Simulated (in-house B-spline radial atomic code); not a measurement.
Atomic self-consistent-field run: neutral copernicium. Computed with an all-electron radial atomic-structure program (B-spline basis): Dirac-Kohn-Sham LDA PW92, spherical fractional occupations, Fermi nucleus of rms radius 6.07159 fm.

Command:
```bash
python run_scf.py task.json out
```
Settings (nuclear radius in fm, mass in u):
```
Z                112
configuration    [Rn] 5f14 6d10 7s2
hamiltonian      dirac
method           lda,pw
spin_polarised   False
nucleus          fermi
rms_radius       6.07159
atomic_mass      285.17723
speed_of_light   137.035999084
```

Output (hartree, bohr):
```
 radial grid: 76 intervals, B-splines of order 8, outer radius 50 bohr

 iter        energy (Eh)    residual
    1      -47325.231049    3.77e+00
    2      -47329.934051    4.81e-01
    3      -47332.760095    1.28e-01
    4      -47333.158535    6.28e-02
    5      -47333.122676    3.40e-02
    6      -47333.162028    2.20e-02
    7      -47333.189386    3.02e-03
    8      -47333.189862    5.10e-04
    9      -47333.189873    1.86e-05
   10      -47333.189873    2.24e-06
   11      -47333.189873    1.67e-07

 total energy                    -47333.18987
 kinetic                           67507.7294
 electron-nucleus                -131065.2390
 Hartree                           16904.5820
 exchange-correlation               -680.2623

 first-order corrections (not in the total)
   Gaunt                            88.7730
   retardation                      -8.9831
   frequency dependence             -2.5248
   Uehling                         -31.0038
   Wichmann-Kroll                    1.9585
   recoil                            0.0437

 orbital      occ     eigenvalue          <r>       <r^2>       <1/r>     <1/r^3>     <1/r^2>       r_max    small
 1s1/2      2.000     -7026.4449   0.00983275 0.000141228     185.652           -      114451    0.005285  2.06e-01
 2s1/2      2.000     -1427.2182    0.0403001  0.00200349     49.7573           -     22729.3     0.03466  5.08e-02
 2p1/2      2.000     -1392.3212    0.0312271  0.00128613     50.5358           -      8486.1     0.02256  5.15e-02
 2p3/2      4.000      -994.3794    0.0446156  0.00243357     28.7472     74071.6     1146.73     0.03458  3.88e-02
 3s1/2      2.000      -381.9949     0.106842   0.0132549     17.4215           -     5567.51     0.09985  1.78e-02
 3p1/2      2.000      -364.4618    0.0986524   0.0115419     17.5141           -     2208.44     0.09068  1.80e-02
 3p3/2      4.000      -268.3184     0.122511    0.017511     11.7127       20127     304.505       0.114  1.42e-02
 3d3/2      4.000      -240.2720     0.104384    0.012808     11.6156      3649.7     172.274     0.08609  1.41e-02
 3d5/2      6.000      -223.8244     0.110867   0.0143202      10.754     2427.45     142.318     0.09179  1.33e-02
 4s1/2      2.000      -108.7767     0.229363   0.0596565      7.4066           -      1627.2      0.2212  6.95e-03
 4p1/2      2.000      -100.1187     0.224614   0.0577346     7.34741           -     644.194      0.2152  6.89e-03
 4p3/2      4.000       -72.7439     0.268314   0.0818633       5.371     5895.03     91.0095      0.2579  5.43e-03
 4d3/2      4.000       -59.1260     0.259609    0.077662     5.20608     1046.58     50.2433      0.2439  5.20e-03
 4d5/2      6.000       -54.7023     0.271198   0.0845136     4.89745     670.368     41.6709      0.2548  4.90e-03
 5s1/2      2.000       -28.0288     0.453666    0.230543     3.42454           -     491.427      0.4405  2.64e-03
 5p1/2      2.000       -24.1406     0.460598    0.238728     3.32758           -     189.031      0.4441  2.54e-03
 5p3/2      4.000       -16.2779     0.546729    0.335645     2.55811     1684.43     26.9419      0.5245  1.94e-03
 4f5/2      6.000       -36.8150     0.250389   0.0723578      4.6858     182.506      26.316      0.2081  4.55e-03
 4f7/2      8.000       -35.5140     0.255791   0.0753594       4.571     165.216     24.8856      0.2127  4.43e-03
 5d3/2      4.000       -10.5823     0.578293    0.379114      2.3552     269.873     13.8093      0.5421  1.70e-03
 5d5/2      6.000        -9.4701     0.604182    0.413567     2.22655     168.931     11.4155      0.5648  1.58e-03
 6s1/2      2.000        -4.9574     0.930435    0.964714     1.51492           -      119.93      0.8748  7.78e-04
 6p1/2      2.000        -3.5586     0.993013     1.10373     1.40362           -     42.0234      0.9178  6.83e-04
 6p3/2      4.000        -1.9390      1.23136     1.70157     1.06962     321.875     5.50888       1.114  4.52e-04
 5f5/2      6.000        -2.7660     0.703271    0.575547     1.85136     33.7985     5.73429      0.6084  1.14e-03
 5f7/2      8.000        -2.5334     0.720419    0.604288     1.80233     30.0036      5.3756       0.621  1.10e-03
 6d3/2      4.000        -0.3829      1.66485       3.237     0.78623      30.391     1.83832       1.346  2.47e-04
 6d5/2      6.000        -0.2651      1.82635     3.93894    0.715944     16.9789     1.40229       1.435  2.06e-04
 7s1/2      2.000        -0.3525      2.46045     6.87911    0.522562           -     13.9755       2.077  1.06e-04
```

Time taken, with all properties: 5.3 s on 1 thread of Arm Neoverse N1, on a shared host.

For the Dirac Hamiltonian the kinetic term is c α·p + (β - 1)c².
